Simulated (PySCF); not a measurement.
PySCF job for C₃H₇O, SMILES CC(C)=[OH+], charge +1, B3LYP/def2-TZVP. Coordinates come from a B3LYP-D3(BJ)/def2-SVP optimisation. The isomer is the one that the SMILES or the coordinates give; other isomers of the formula were not compared.

```python
import numpy as np
from pyscf import gto, scf, dft, lo
from pyscf.data import radii
from pyscf.prop.polarizability import rks as pol

mol = gto.M(
    atom='''
    C     1.28911486   -0.50645401    0.43172852
    C     0.01156434    0.05131584   -0.03419869
    C    -1.28948988   -0.54226413    0.32259180
    O     0.09016375    1.08984576   -0.77074161
    H     1.19347128   -0.92584333    1.44441567
    H     1.52574619   -1.35937624   -0.23780951
    H     2.10403133    0.22565405    0.35999003
    H    -2.12125839   -0.17953977   -0.29839414
    H    -1.48875211   -0.27810567    1.38063895
    H    -1.23084138   -1.64209689    0.29356757
    H    -0.77084285    1.42495567   -1.09720551
    ''',
    basis='def2-TZVP',
    charge=1,
    spin=0,
    max_memory=1600,
    verbose=4,
)
mf = dft.RKS(mol, xc='b3lyp').density_fit(auxbasis='def2-universal-jkfit')
mf.grids.level = 3
mf.conv_tol = 1e-10
mf.max_cycle = 100
mf.kernel()
mf.analyze()

dm = mf.make_rdm1()
dma, dmb = (dm[0], dm[1]) if dm.ndim == 3 else (dm / 2, dm / 2)
S, Zs, sl = mol.intor('int1e_ovlp'), mol.atom_charges(), mol.aoslice_by_atom()[:, 2:]
def atom_sum(d, blocks=sl):
    return np.array([d[p0:p1].sum() for p0, p1 in blocks])
pop = {'Mulliken': (atom_sum(np.diag(dma @ S)), atom_sum(np.diag(dmb @ S)))}
for name, c in (('lowdin', lo.orth_ao(mol, 'lowdin', pre_orth_ao=None)), ('meta_lowdin', lo.orth_ao(mol, 'meta_lowdin'))):
    c = S @ c
    pop[name] = (atom_sum(np.diag(c.T @ dma @ c)), atom_sum(np.diag(c.T @ dmb @ c)))
orbo = mf.mo_coeff[:, mf.mo_occ > 0]
c = S @ lo.vec_lowdin(lo.iao.iao(mol, orbo), S)
ref = lo.iao.reference_mol(mol).aoslice_by_atom()[:, 2:]
pop['IAO'] = (atom_sum(np.diag(c.T @ dma @ c), ref), atom_sum(np.diag(c.T @ dmb @ c), ref))
for name, (a, b) in pop.items():
    print(name, 'charges', (Zs - a - b).round(4), 'spin', (a - b).round(4))
PS, RS = (dma + dmb) @ S, (dma - dmb) @ S
mayer = np.array([[(PS[a:b, c:d] * PS[c:d, a:b].T + RS[a:b, c:d] * RS[c:d, a:b].T).sum() for c, d in sl] for a, b in sl])
c = S @ lo.orth_ao(mol, 'lowdin', pre_orth_ao=None)
wa, wb = c.T @ dma @ c, c.T @ dmb @ c
wiberg = np.array([[2 * (wa[a:b, e:f]**2 + wb[a:b, e:f]**2).sum() for e, f in sl] for a, b in sl])
for i in range(mol.natm):
    for j in range(i):
        if max(mayer[i, j], wiberg[i, j]) > 0.1:
            print(f'bond order {mol.atom_symbol(j)}{j + 1}-{mol.atom_symbol(i)}{i + 1}: Mayer {mayer[i, j]:.3f}, Wiberg (Lowdin) {wiberg[i, j]:.3f}')
# multipoles about the centre of nuclear charge
Zn = np.array([gto.charge(mol.atom_pure_symbol(i)) for i in range(mol.natm)])
O = Zn @ mol.atom_coords() / Zn.sum()
R = mol.atom_coords() - O
with mol.with_common_orig(O):
    r, rr = mol.intor('int1e_r'), mol.intor('int1e_rr').reshape(3, 3, mol.nao, mol.nao)
dip = (Zs @ R - np.einsum('xij,ij->x', r, dma + dmb)) * 2.541746473
q2 = np.einsum('a,ax,ay->xy', Zs, R, R) - np.einsum('xyij,ij->xy', rr, dma + dmb)
quad = (1.5 * q2 - 0.5 * np.trace(q2) * np.eye(3)) * 1.3450342
print('dipole / D', dip.round(4), 'traceless quadrupole (Buckingham) / D A', quad.round(4))
# charges fitted to the electrostatic potential on shells of 1.4 to 2.0 van der Waals radii
rv = radii.VDW[Zn]
leb = dft.LebedevGrid.MakeAngularGrid(50)[:, :3]
pts = np.vstack([p for s in (1.4, 1.6, 1.8, 2.0) for i in range(mol.natm) for p in [mol.atom_coord(i) + s * rv[i] * leb]
                 for p in [p[(np.linalg.norm(p[:, None] - mol.atom_coords(), axis=2) >= s * rv - 1e-6).all(1)]]])
A = 1 / np.linalg.norm(pts[:, None] - mol.atom_coords(), axis=2)
V = A @ Zs - np.hstack([np.einsum('gij,ij->g', mol.intor('int1e_grids', grids=p), dma + dmb) for p in np.array_split(pts, 40)])
n = mol.natm
esp = np.linalg.solve(np.block([[A.T @ A, np.ones((n, 1))], [np.ones((1, n)), np.zeros((1, 1))]]), np.r_[A.T @ V, mol.charge])[:n]
print('ESP charges', esp.round(4))
p = pol.Polarizability(mf)
p.max_cycle_cphf = 60
try:
    alpha = p.polarizability()
except RuntimeError as err:
    print('polarisability failed:', err)
```

It prints:

```
PySCF version 2.14.0

[INPUT] verbose = 4
[INPUT] num. atoms = 11
[INPUT] num. electrons = 32
[INPUT] charge = 1
[INPUT] spin (= nelec alpha-beta = 2S) = 0
[INPUT] symmetry False subgroup None
[INPUT] Mole.unit = angstrom
[INPUT] Symbol           X                Y                Z      unit          X                Y                Z       unit  Magmom
[INPUT]  1 C      1.289114860000  -0.506454010000   0.431728520000 AA    2.436074028507  -0.957059373588   0.815848662964 Bohr   0.0
[INPUT]  2 C      0.011564340000   0.051315840000  -0.034198690000 AA    0.021853435411   0.096972883452  -0.064626157919 Bohr   0.0
[INPUT]  3 C     -1.289489880000  -0.542264130000   0.322591800000 AA   -2.436782713598  -1.024730692876   0.609610152030 Bohr   0.0
[INPUT]  4 O      0.090163750000   1.089845760000  -0.770741610000 AA    0.170384793864   2.059510004418  -1.456490555706 Bohr   0.0
[INPUT]  5 H      1.193471280000  -0.925843330000   1.444415670000 AA    2.255333856734  -1.749590327955   2.729550026330 Bohr   0.0
[INPUT]  6 H      1.525746190000  -1.359376240000  -0.237809510000 AA    2.883242434699  -2.568848793841  -0.449394843717 Bohr   0.0
[INPUT]  7 H      2.104031330000   0.225654050000   0.359990030000 AA    3.976042971204   0.426424353399   0.680282564274 Bohr   0.0
[INPUT]  8 H     -2.121258390000  -0.179539770000  -0.298394140000 AA   -4.008597396536  -0.339280993767  -0.563883201775 Bohr   0.0
[INPUT]  9 H     -1.488752110000  -0.278105670000   1.380638950000 AA   -2.813333755268  -0.525543549989   2.609029492407 Bohr   0.0
[INPUT] 10 H     -1.230841380000  -1.642096890000   0.293567570000 AA   -2.325953110982  -3.103113392100   0.554762306354 Bohr   0.0
[INPUT] 11 H     -0.770842850000   1.424955670000  -1.097205510000 AA   -1.456681871579   2.692775955946  -2.073417916264 Bohr   0.0

nuclear repulsion = 128.46426758362
number of shells = 72
number of NR pGTOs = 240
number of NR cGTOs = 166
basis = def2-TZVP
ecp = {}


[settings echo left out]
init E= -194.153115715537
  HOMO = -0.400933827809506  LUMO = -0.113738362939653  gap/eV = 7.81499
cycle= 1 E= -193.481282102952  delta_E= 0.672  |g|= 0.645  |ddm|= 2.25
  HOMO = -0.555045318960296  LUMO = -0.328931604172144  gap/eV = 6.15287
cycle= 2 E= -193.338368516942  delta_E= 0.143  |g|= 1.11  |ddm|= 1.06
  HOMO = -0.590149698939649  LUMO = -0.305144280132506  gap/eV = 7.75539
cycle= 3 E= -193.555643798489  delta_E= -0.217  |g|= 0.159  |ddm|= 0.669
  HOMO = -0.599330545664268  LUMO = -0.299575752416722  gap/eV = 8.15674
cycle= 4 E= -193.560730523943  delta_E= -0.00509  |g|= 0.0459  |ddm|= 0.12
  HOMO = -0.598884995972663  LUMO = -0.301211174053648  gap/eV = 8.10012
cycle= 5 E= -193.56115029115  delta_E= -0.00042  |g|= 0.00868  |ddm|= 0.033
  HOMO = -0.597463207905105  LUMO = -0.299250585179308  gap/eV = 8.11478
cycle= 6 E= -193.561165477408  delta_E= -1.52e-05  |g|= 0.00277  |ddm|= 0.00806
  HOMO = -0.597871722149794  LUMO = -0.299733010863797  gap/eV = 8.11277
cycle= 7 E= -193.561167267266  delta_E= -1.79e-06  |g|= 0.00036  |ddm|= 0.00209
  HOMO = -0.597835907379211  LUMO = -0.299694455340539  gap/eV = 8.11284
cycle= 8 E= -193.561167295957  delta_E= -2.87e-08  |g|= 7.07e-05  |ddm|= 0.000356
  HOMO = -0.597846372677799  LUMO = -0.299703558541914  gap/eV = 8.11288
cycle= 9 E= -193.561167297131  delta_E= -1.17e-09  |g|= 2.37e-05  |ddm|= 6.89e-05
  HOMO = -0.597846793885761  LUMO = -0.299704445286928  gap/eV = 8.11287
cycle= 10 E= -193.561167297258  delta_E= -1.26e-10  |g|= 7.25e-06  |ddm|= 1.8e-05
  HOMO = -0.597846490748878  LUMO = -0.299704178467049  gap/eV = 8.11287
cycle= 11 E= -193.561167297269  delta_E= -1.17e-11  |g|= 1.34e-06  |ddm|= 5.21e-06
  HOMO = -0.597846504872154  LUMO = -0.299703955866153  gap/eV = 8.11287
Extra cycle  E= -193.561167297269  delta_E= -1.14e-13  |g|= 1.63e-06  |ddm|= 1.73e-06
converged SCF energy = -193.561167297269
**** SCF Summaries ****
Total Energy =                        -193.561167297269435
Nuclear Repulsion Energy =             128.464267583620313
One-electron Energy =                 -507.693112372940448
Two-electron Energy =                  185.667677492050672
Two-electron Coulomb Energy =          212.865411904245917
DFT Exchange-Correlation Energy =      -27.197734412195249
HOMO-LUMO gap [eV] =                     8.112871989989051
**** MO energy ****
MO #1   energy= -19.4515551634864  occ= 2
MO #2   energy= -10.5487906808385  occ= 2
MO #3   energy= -10.404805962806   occ= 2
MO #4   energy= -10.3925151636726  occ= 2
MO #5   energy= -1.37059727190351  occ= 2
MO #6   energy= -1.03245224088517  occ= 2
MO #7   energy= -0.950051515080439 occ= 2
MO #8   energy= -0.875746974587386 occ= 2
MO #9   energy= -0.748164058103733 occ= 2
MO #10  energy= -0.713771481530722 occ= 2
MO #11  energy= -0.710933883407501 occ= 2
MO #12  energy= -0.632067684615466 occ= 2
MO #13  energy= -0.621216542010636 occ= 2
MO #14  energy= -0.611815034074406 occ= 2
MO #15  energy= -0.608923728245108 occ= 2
MO #16  energy= -0.597846504872154 occ= 2
[...]
pop of  0 C 5s            0.00007
pop of  0 C 2px           1.02506
pop of  0 C 2py           1.13597
pop of  0 C 2pz           1.13223
pop of  0 C 3px           0.00568
pop of  0 C 3py           0.00424
pop of  0 C 3pz           0.00403
pop of  0 C 4px           0.00060
pop of  0 C 4py           0.00045
pop of  0 C 4pz           0.00042
pop of  0 C 3dxy          0.00157
pop of  0 C 3dyz          0.00173
pop of  0 C 3dz^2         0.00131
pop of  0 C 3dxz          0.00126
pop of  0 C 3dx2-y2       0.00130
pop of  0 C 4dxy          0.00034
pop of  0 C 4dyz          0.00020
pop of  0 C 4dz^2         0.00022
pop of  0 C 4dxz          0.00015
pop of  0 C 4dx2-y2       0.00036
pop of  0 C 4f-3          0.00074
pop of  0 C 4f-2          0.00017
pop of  0 C 4f-1          0.00084
pop of  0 C 4f+0          0.00055
pop of  0 C 4f+1          0.00008
pop of  0 C 4f+2          0.00005
pop of  0 C 4f+3          0.00027
pop of  1 C 1s            1.99990
pop of  1 C 2s            0.97044
pop of  1 C 3s            0.00579
pop of  1 C 4s            0.00074
pop of  1 C 5s            0.00021
pop of  1 C 2px           1.07961
pop of  1 C 2py           0.74750
pop of  1 C 2pz           0.66604
pop of  1 C 3px           0.00545
pop of  1 C 3py           0.00680
pop of  1 C 3pz           0.00481
pop of  1 C 4px           0.00026
pop of  1 C 4py           0.00121
pop of  1 C 4pz           0.00073
pop of  1 C 3dxy          0.00191
pop of  1 C 3dyz          0.00217
pop of  1 C 3dz^2         0.00293
pop of  1 C 3dxz          0.00128
pop of  1 C 3dx2-y2       0.00228
pop of  1 C 4dxy          0.00039
pop of  1 C 4dyz          0.00033
pop of  1 C 4dz^2         0.00016
pop of  1 C 4dxz          0.00026
pop of  1 C 4dx2-y2       0.00060
pop of  1 C 4f-3          0.00067
pop of  1 C 4f-2          0.00047
pop of  1 C 4f-1          0.00055
pop of  1 C 4f+0          0.00044
pop of  1 C 4f+1          0.00020
pop of  1 C 4f+2          0.00075
pop of  1 C 4f+3          0.00007
pop of  2 C 1s            1.99988
pop of  2 C 2s            1.03087
pop of  2 C 3s            0.00273
pop of  2 C 4s            0.00125
pop of  2 C 5s            0.00007
pop of  2 C 2px           1.01947
pop of  2 C 2py           1.14263
pop of  2 C 2pz           1.14325
pop of  2 C 3px           0.00571
pop of  2 C 3py           0.00344
pop of  2 C 3pz           0.00298
pop of  2 C 4px           0.00063
pop of  2 C 4py           0.00040
pop of  2 C 4pz           0.00041
pop of  2 C 3dxy          0.00176
pop of  2 C 3dyz          0.00128
pop of  2 C 3dz^2         0.00158
pop of  2 C 3dxz          0.00096
pop of  2 C 3dx2-y2       0.00137
pop of  2 C 4dxy          0.00018
pop of  2 C 4dyz          0.00005
pop of  2 C 4dz^2         0.00014
pop of  2 C 4dxz          0.00029
pop of  2 C 4dx2-y2       0.00048
pop of  2 C 4f-3          0.00093
pop of  2 C 4f-2          0.00005
pop of  2 C 4f-1          0.00042
pop of  2 C 4f+0          0.00065
pop of  2 C 4f+1          0.00032
pop of  2 C 4f+2          0.00019
pop of  2 C 4f+3          0.00005
pop of  3 O 1s            1.99994
pop of  3 O 2s            1.57655
pop of  3 O 3s            0.00430
pop of  3 O 4s            0.00071
pop of  3 O 5s            0.00004
pop of  3 O 2px           1.64555
pop of  3 O 2py           1.47744
pop of  3 O 2pz           1.53089
pop of  3 O 3px           0.00503
pop of  3 O 3py           0.00551
pop of  3 O 3pz           0.00385
pop of  3 O 4px           0.00051
pop of  3 O 4py           0.00007
pop of  3 O 4pz           0.00011
pop of  3 O 3dxy          0.00188
pop of  3 O 3dyz          0.00406
pop of  3 O 3dz^2         0.00238
pop of  3 O 3dxz          0.00190
pop of  3 O 3dx2-y2       0.00495
pop of  3 O 4dxy          0.00014
pop of  3 O 4dyz          0.00033
pop of  3 O 4dz^2         0.00014
pop of  3 O 4dxz          0.00012
pop of  3 O 4dx2-y2       0.00023
pop of  3 O 4f-3          0.00031
pop of  3 O 4f-2          0.00027
pop of  3 O 4f-1          0.00025
pop of  3 O 4f+0          0.00016
pop of  3 O 4f+1          0.00004
pop of  3 O 4f+2          0.00046
pop of  3 O 4f+3          0.00001
pop of  4 H 1s            0.81425
pop of  4 H 2s            0.00562
pop of  4 H 3s            0.00318
pop of  4 H 2px           0.00005
pop of  4 H 2py           0.00015
pop of  4 H 2pz           0.00070
pop of  5 H 1s            0.79415
pop of  5 H 2s            0.00590
pop of  5 H 3s            0.00314
pop of  5 H 2px           0.00022
pop of  5 H 2py           0.00051
pop of  5 H 2pz           0.00018
pop of  6 H 1s            0.81194
pop of  6 H 2s            0.00647
pop of  6 H 3s            0.00341
pop of  6 H 2px           0.00060
pop of  6 H 2py           0.00024
pop of  6 H 2pz           0.00001
pop of  7 H 1s            0.83414
pop of  7 H 2s            0.00545
pop of  7 H 3s            0.00300
pop of  7 H 2px           0.00074
pop of  7 H 2py           0.00002
pop of  7 H 2pz           0.00014
pop of  8 H 1s            0.79297
pop of  8 H 2s            0.00596
pop of  8 H 3s            0.00321
pop of  8 H 2px           0.00017
pop of  8 H 2py           0.00002
pop of  8 H 2pz           0.00071
pop of  9 H 1s            0.80440
pop of  9 H 2s            0.00587
pop of  9 H 3s            0.00330
pop of  9 H 2px           0.00006
pop of  9 H 2py           0.00079
pop of  9 H 2pz           0.00001
pop of  10 H 1s           0.58012
pop of  10 H 2s           0.00895
pop of  10 H 3s           0.00720
pop of  10 H 2px          0.00073
pop of  10 H 2py          0.00094
pop of  10 H 2pz          0.00088
 [note: PySCF takes these on meta-Lowdin orbitals]
 ** Mulliken atomic charges  **
charge of    0C =     -0.35204
charge of    1C =      0.49509
charge of    2C =     -0.36442
charge of    3O =     -0.26814
charge of    4H =      0.17605
charge of    5H =      0.19591
charge of    6H =      0.17733
charge of    7H =      0.15650
charge of    8H =      0.19696
charge of    9H =      0.18557
charge of   10H =      0.40118

WARN: System has nonzero charge 1; the dipole moment is origin-dependent.
Location of origin: [0. 0. 0.]

Dipole moment(X, Y, Z, Debye): -1.51445, -0.31697,  0.04698
Mulliken charges [-0.3229  0.2801 -0.3201 -0.1791  0.1885  0.2055  0.1933  0.1635  0.2127
  0.1991  0.3795] spin [0. 0. 0. 0. 0. 0. 0. 0. 0. 0. 0.]
lowdin charges [-0.1958 -0.1882 -0.208   0.3075  0.1688  0.189   0.1642  0.1529  0.1879
  0.1751  0.2468] spin [0. 0. 0. 0. 0. 0. 0. 0. 0. 0. 0.]
meta_lowdin charges [-0.352   0.4951 -0.3644 -0.2681  0.1761  0.1959  0.1773  0.1565  0.197
  0.1856  0.4012] spin [0. 0. 0. 0. 0. 0. 0. 0. 0. 0. 0.]
IAO charges [-0.4431  0.4929 -0.4571 -0.2916  0.2066  0.2269  0.2105  0.1875  0.2282
  0.2171  0.4219] spin [0. 0. 0. 0. 0. 0. 0. 0. 0. 0. 0.]
bond order C1-C2: Mayer 1.025, Wiberg (Lowdin) 1.347
bond order C1-C3: Mayer -0.002, Wiberg (Lowdin) 0.147
bond order C2-C3: Mayer 1.058, Wiberg (Lowdin) 1.347
bond order C1-O4: Mayer -0.025, Wiberg (Lowdin) 0.161
bond order C2-O4: Mayer 1.539, Wiberg (Lowdin) 2.056
bond order C3-O4: Mayer -0.005, Wiberg (Lowdin) 0.154
bond order C1-H5: Mayer 0.936, Wiberg (Lowdin) 0.856
bond order C2-H5: Mayer 0.007, Wiberg (Lowdin) 0.102
bond order C1-H6: Mayer 0.882, Wiberg (Lowdin) 0.821
bond order C2-H6: Mayer 0.053, Wiberg (Lowdin) 0.122
bond order C1-H7: Mayer 0.947, Wiberg (Lowdin) 0.869
bond order C3-H8: Mayer 0.942, Wiberg (Lowdin) 0.874
bond order C2-H9: Mayer 0.041, Wiberg (Lowdin) 0.118
bond order C3-H9: Mayer 0.890, Wiberg (Lowdin) 0.827
bond order C2-H10: Mayer 0.017, Wiberg (Lowdin) 0.103
bond order C3-H10: Mayer 0.926, Wiberg (Lowdin) 0.851
bond order C2-H11: Mayer 0.026, Wiberg (Lowdin) 0.120
bond order O4-H11: Mayer 0.821, Wiberg (Lowdin) 0.913
dipole / D [-1.5145 -0.317   0.047 ] traceless quadrupole (Buckingham) / D A [[ 3.8734 -3.8871  2.7482]
 [-3.8871 -0.8705 -4.1832]
 [ 2.7482 -4.1832 -3.0029]]
ESP charges [-0.5571  0.6602 -0.5944 -0.3649  0.2179  0.2367  0.2419  0.2101  0.2468
  0.2388  0.4641]
Isotropic polarizability 37.4915422582
Polarizability anisotropy 7.63596999587
```

The run converged. The polarizabilities are in bohr³. The anisotropy that PySCF prints uses only the diagonal elements of the tensor, so it depends on the orientation of the molecule; here the yz element is large (−5.73 bohr³), and the true, rotation-invariant anisotropy is well above the printed value.

Cost: about 40 core-seconds (a rough figure).
